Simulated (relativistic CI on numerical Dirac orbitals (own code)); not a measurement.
## O²⁺: calculation against measurement

Method of calculation: Dirac-Coulomb-Breit CI, KLI orbitals optimised for each configuration, QED by a radiative potential, valence Slater integrals scaled by 0.85, P86 correlation energy added to each configuration (own radial code, finite nucleus).

Configuration list (outside the closed core 1s2): 2s2.2p2, 2s.2p3, 2p4, 2s2.2p.3s, 2s2.2p.3p, 2s2.2p.3d, 2s2.2p.4s, 2s2.2p.4p, 2s2.2p.4d, 2s2.2p.4f, 2p3.3s, 2s.2p2.3s, 2s2.3s2, 2s2.2p.5s, 2s2.2p.5p, 2s2.2p.5d, 2s2.2p.5f, 2s2.2p.5g, 2p3.3p, 2s2.3s.3p, 2s.2p2.3p, 2p3.3d, 2s2.3s.3d, 2s2.3p2, 2s.2p2.3d, 2s2.3p.3d, 2s2.3d2, 2s.2p2.4s, 2s.2p.3s2, 2s.2p2.4p, 2s.2p2.4d, 2s.2p2.4f. Levels of other configurations are missing.

```tsv
Configuration	Term (tabulated)	J	Measured (cm⁻¹)	Computed	Error	Purity (%)
2s2.2p2	3P	0	0.0	0	0	98
2s2.2p2	3P	1	113.2	111	-2	98
2s2.2p2	1D	2	20273.3	19670	-603	98
2s2.2p2	1S	0	43185.7	38090	-5095	95
2s.2p3	5S°	2	60324.8	63324	2999	100
2s.2p3	1D°	2	187054.0	189775	2721	98
2s.2p3	3S°	1	197087.7	196261	-826	99
2s.2p3	1P°	1	210461.8	209233	-1229	98
2s2.2p.3s	3P°	0	267258.7	265762	-1497	96
2s2.2p.3s	3P°	1	267377.1	265878	-1499	96
2s2.2p.3s	3P°	2	267634.0	266133	-1501	96
2s2.2p.3s	1P°	1	273081.3	270874	-2207	95
2p4	3P	2	283759.7	293773	10013	87
2p4	3P	1	283977.4	293984	10007	94
2p4	3P	0	284071.9	294076	10004	94
2s2.2p.3p	1P	1	290958.2	291307	349	95
2s2.2p.3p	3D	1	293866.5	293616	-250	96
2s2.2p.3p	3D	2	294002.9	293749	-254	88
2s2.2p.3p	3D	3	294223.1	293971	-252	96
2s2.2p.3p	3S	1	297558.7	296783	-776	96
2p4	1D	2	298294.0	311141	12847	93
2s2.2p.3p	3P	1	300312.0	299287	-1025	93
2s2.2p.3p	3P	2	300442.5	299416	-1027	93
2s2.2p.3p	1D	2	306586.1	304774	-1812	94
2s2.2p.3p	1S	0	313802.8	311424	-2379	95
2s2.2p.3d	1D°	2	324735.7	324222	-514	83
2s2.2p.3d	1F°	3	331821.4	331243	-578	96
2s2.2p.3d	1P°	1	332778.9	331625	-1154	95
2p4	1S	0	343306.3	350085	6779	90
2s2.2p.4s	1P°	1	358668.9	366673	8004	98
2s.2p2.3p	3S° †	1	363263.4	364892	1629	96
2s2.2p.4p	1P	1	365726.8	374154	8427	92
2s2.2p.4p	3S	1	367953.9	376308	8354	98
```

Measured levels from Moore, Selected Tables of Atomic Spectra, NSRDS-NBS 3, section 11; pairs were made by configuration, J and term (by the parent term or in order of energy where a name repeats, and in order of energy where the table uses no LS term). Purity is the weight of the leading LS term in the computed level. The table was read from a scan. J values that the scan had lost were assigned by a fit.

Mean error of the excited levels by configuration (cm⁻¹): 2s2.2p2 -1900; 2s.2p3 916; 2s2.2p.3s -1676; 2p4 9930; 2s2.2p.3p -825; 2s2.2p.3d -749; 2s2.2p.4s 8004; 2s.2p2.3p 1629 †; 2s2.2p.4p 8391. Over the 32 excited levels shown the mean absolute error is 3332 cm⁻¹ and the largest 12847, and the median relative error of those above 1,000 cm⁻¹ is 0.58 %. Of these pairs 1 is doubtful; for the other 31 the mean difference is 3387 cm⁻¹ and the largest 12847. Even a pair in which no doubt was found can be wrongly paired or wrongly tabulated, most likely where its miss stands apart from the others of its configuration.

† marks a pair whose pairing or tabulated value may be wrong. The reasons (energies in cm⁻¹) are:
- 2s.2p2.3p 3S°, J = 1 at 363263.4: the name repeats in the configuration.

Run time: a run of the calculation behind this took 1.2 s of wall time on one thread of Arm Neoverse V2. The host was shared with other jobs.
